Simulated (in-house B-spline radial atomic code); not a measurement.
**Binding energies in Tb7+**

NIST's tabulated ground configuration is [Kr] 4d10 4f7 5s2 5p3; each binding energy is the energy of the ion with one electron taken from that subshell, relaxed, less that of the parent. Level of theory: Dirac-Hartree-Fock, average of configuration, Fermi nucleus of rms radius 5.06 fm; calculated with an all-electron radial atomic-structure program (B-spline basis). Energies include first-order Breit, QED and recoil terms.

| subshell | X-ray name | binding energy (eV) | -ε (eV) | relaxation (eV) |
| --- | --- | --- | --- | --- |
| 1s | K | 52112.7 | 52414.6 | 74.8 |
| 2s | L1 | 8832.3 | 8900.2 | 41.4 |
| 3s | M1 | 2086.6 | 2111.8 | 20.2 |
| 3d3/2 | M4 | 1393.2 | 1417.0 | 22.1 |
| 3d5/2 | M5 | 1360.3 | 1383.0 | 21.7 |
| 4s | N1 | 521.7 | 529.4 | 6.6 |
| 4d3/2 | N4 | 274.8 | 280.4 | 5.4 |
| 4d5/2 | N5 | 268.6 | 273.8 | 5.2 |
| 5s | O1 | 148.4 | 149.2 | 0.7 |
| 5p | O2,3 | 120.8 | 121.3 | 0.5 |
| 4f | N6,7 | 115.4 | 119.2 | 3.9 |

Relaxation = -ε minus the binding energy without Breit, QED and recoil terms.

(1) What does it cost to remove both a 4f and a 5p electron?

(2) What does it cost to remove both a 3s and a 3d5/2 electron?

(3) What does it cost to remove both a 4s and a 4f electron?

Answers

(1) 255.32 eV, which is 19.12 eV more than the two single binding energies together.

(2) 3508.4 eV, which is 61.55 eV more than the two single binding energies together.

(3) 665.71 eV, which is 28.52 eV more than the two single binding energies together.

Time and hardware: 30 timed runs behind this took 1.4 to 1.8 s of wall time each (median 1.4 s), on one thread (processor not recorded).
